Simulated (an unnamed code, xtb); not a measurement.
PBE against B3LYP (VWN5) for Si(Me)3(Vi), multiplicity 1. Each level is taken at its own relaxed geometries (xtb for GFN2-xTB; the unnamed code for the rest; where no basis is named, def2-SVP; DFT functionals carry a dispersion term only where D3 is named).

The structure compared is the lowest at B3LYP (VWN5) among those that both levels reach and that pass the checks made (modes over 15 cm⁻¹, clear bonding, no singlet with degenerate open orbitals and, where defined, T1 under 0.022 for singlets or 0.03 for open shells and <S²> within 0.1 of the pure value). Its geometry at PBE:

```xyz
18

C      0.7600     2.0630    -1.4031
C      0.1314     1.6282    -0.2917
Si    -0.1125    -0.1813     0.1970
C     -1.9718    -0.5295     0.3551
C      0.7172    -0.4799     1.8781
C      0.6521    -1.3138    -1.1159
H      0.8740     3.1365    -1.6381
H      1.1951     1.3636    -2.1391
H     -0.2758     2.3994     0.3930
H     -2.1548    -1.5763     0.6761
H     -2.4930    -0.3723    -0.6114
H     -2.4423     0.1395     1.1051
H      0.2973     0.1900     2.6568
H      0.5655    -1.5261     2.2166
H      1.8093    -0.2927     1.8251
H      0.1806    -1.1612    -2.1086
H      1.7415    -1.1337    -1.2238
H      0.5141    -2.3795    -0.8391
```
Charge 0, spin multiplicity 1.

| quantity | GFN2-xTB | PBE | B3LYP (VWN5) |
|---|---|---|---|
| mean C–C bond (Å) | 1.324 | 1.349 | ? |
| mean C–H bond (Å) | 1.085 | 1.109 | ? |
| mean C–Si bond (Å) | 1.905 | 1.895 | ? |
| highest mode (cm⁻¹) | 3104 | 3131 | ? |
| harmonic zero-point energy (kcal/mol) | 95.41 | 93.18 | ? |

Question: Estimate the withheld B3LYP (VWN5) values from the levels shown.

Answer: 
- mean C–C bond (Å), B3LYP (VWN5): 1.341
- mean C–H bond (Å), B3LYP (VWN5): 1.102
- mean C–Si bond (Å), B3LYP (VWN5): 1.892
- highest mode (cm⁻¹), B3LYP (VWN5): 3191
- harmonic zero-point energy (kcal/mol), B3LYP (VWN5): 95.47

PBE − B3LYP (VWN5): mean C–C bond (Å) +0.008; mean C–H bond (Å) +0.007; mean C–Si bond (Å) +0.004; highest mode (cm⁻¹) -60; harmonic zero-point energy (kcal/mol) -2.29.

The ab initio and DFT runs are restricted. B3LYP (VWN5) started from a stationary point reached with GFN2-xTB; PBE started from a stationary point reached with GFN2-xTB. Only some starts were tried; other isomers or loose complexes may lie lower. Modes are matched by rank, not by symmetry. 

B3LYP (VWN5) is itself an approximate functional, so these are differences between two approximations. Differences are taken before rounding.
Bonds are judged by distance (1.2 times the sum of covalent radii, 1.32 for bridging hydrogen, 1.5 where pieces are held stiffly; atoms across a flat four-ring of two O, N, S or halogen bridges, and doubly bridged s-block atoms, are not joined).
